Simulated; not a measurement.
The cluster C₈S⁺, relaxed as a doublet with UKS PBE0-D4/def2-SVP, starting from the GFN1-xTB geometry. Force threshold 0.02 eV/Å.

The structure comes from a short search, and lower isomers may exist.

Start:

```xyz
9

S    -2.632    3.799   -2.733
C     2.536   -3.654    2.627
C    -0.609    0.900   -0.641
C     1.880   -2.759    1.975
C     1.261   -1.845    1.323
C     0.637   -0.922    0.664
C     0.023   -0.022    0.020
C    -1.229    1.794   -1.287
C    -1.866    2.710   -1.948
```

**Question.** Estimate the energy that the relaxation releases and the steps that it takes.

**Answer.** 0.06 eV, in 7 steps; 62 s on 4 threads of Arm Neoverse V2 on a shared host. No frequencies were taken in this run, so the end may be a saddle point.

**Question.** Does the start keep its bonding and symmetry?

**Answer.** By distances, no bond broke or formed. The bond that changes most is C2–C4, from 1.29 to 1.32 Å (atoms count from 1). Point group C∞v at the start, C∞v at the end, both within 0.05 Å.

**Question.** Predict the relaxed structure.

**Answer.** 
```xyz
9

S    -2.619    3.808   -2.734
C     2.545   -3.681    2.646
C    -0.624    0.900   -0.647
C     1.895   -2.748    1.974
C     1.271   -1.846    1.325
C     0.631   -0.922    0.662
C     0.015   -0.029    0.020
C    -1.238    1.793   -1.288
C    -1.876    2.724   -1.956
```
Bond lengths: 7 × C–C 1.26 to 1.32 Å; 1 × C–S 1.53 Å.
